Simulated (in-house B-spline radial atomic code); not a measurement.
Ionisation energies with and without relativity, with size and susceptibility from the Dirac run. Dirac energy differences include first-order Breit, QED and recoil terms. NIST's values go from ground level to ground level; the uncertainty of those that are theory runs from under 0.1 % in few-electron ions to several per cent in heavy many-electron ones. Computed with a B-spline radial code for spherical atoms: non-relativistic Hartree-Fock and Dirac-Hartree-Fock, averages of the configuration (point nuclei without relativity, finite nuclei with it).

```json
{"ion": "Ne2+", "configuration": "[He] 2s2 2p4", "configuration after": "[He] 2s2 2p3", "ionisation non-relativistic (eV)": "65.59", "ionisation Dirac Breit and QED (eV)": "65.57", "tabulated value (eV)": "63.4233", "tabulated kind": "measured", "radius at density 0.001 (bohr)": "2.344", "diamagnetic susceptibility (10⁻⁶ cm³/mol)": "-3.9337"}
{"ion": "Cr2+", "configuration": "[Ar] 3d4", "configuration after": "[Ar] 3d3", "ionisation non-relativistic (eV)": "28.94", "ionisation Dirac Breit and QED (eV)": "28.75", "tabulated value (eV)": "30.959", "tabulated kind": "measured", "radius at density 0.001 (bohr)": "3.058", "diamagnetic susceptibility (10⁻⁶ cm³/mol)": "-12.988"}
{"ion": "Ga2+", "configuration": "[Ar] 3d10 4s1", "configuration after": "[Ar] 3d10", "ionisation non-relativistic (eV)": "?", "ionisation Dirac Breit and QED (eV)": "?", "tabulated value (eV)": "?", "tabulated kind": "measured", "radius at density 0.001 (bohr)": "?", "diamagnetic susceptibility (10⁻⁶ cm³/mol)": "?"}
{"ion": "Br2+", "configuration": "[Ar] 3d10 4s2 4p3", "configuration after": "[Ar] 3d10 4s2 4p2", "ionisation non-relativistic (eV)": "?", "ionisation Dirac Breit and QED (eV)": "?", "tabulated value (eV)": "?", "tabulated kind": "measured", "radius at density 0.001 (bohr)": "?", "diamagnetic susceptibility (10⁻⁶ cm³/mol)": "?"}
{"ion": "No2+", "configuration": "[Rn] 5f14", "configuration after": "[Rn] 5f13", "ionisation non-relativistic (eV)": "34.58", "ionisation Dirac Breit and QED (eV)": "24.85", "tabulated value (eV)": "25.8", "tabulated kind": "semi-empirical", "radius at density 0.001 (bohr)": "3.411", "diamagnetic susceptibility (10⁻⁶ cm³/mol)": "-40.132"}
{"ion": "Sg2+", "configuration": "[Rn] 5f14 6d3 7s1", "configuration after": "[Rn] 5f14 6d3", "ionisation non-relativistic (eV)": "19.17", "ionisation Dirac Breit and QED (eV)": "24.07", "tabulated value (eV)": "25.8", "tabulated kind": "semi-empirical", "radius at density 0.001 (bohr)": "4.115", "diamagnetic susceptibility (10⁻⁶ cm³/mol)": "-48.452"}
```

Fill in the row of Ga2+.

ionisation non-relativistic (eV): 29.18; ionisation Dirac Breit and QED (eV): 29.61; tabulated value (eV): 30.72576; radius at density 0.001 (bohr): 3.335; diamagnetic susceptibility (10⁻⁶ cm³/mol): -14.005.

Fill in the row of Br2+.

ionisation non-relativistic (eV): 33.05; ionisation Dirac Breit and QED (eV): 33.10; tabulated value (eV): 34.871; radius at density 0.001 (bohr): 3.556; diamagnetic susceptibility (10⁻⁶ cm³/mol): -19.997.

Run times: 24 timed runs behind this needed 0.03 to 2.2 s of wall time each (median 0.44 s), on one thread (processor not recorded).
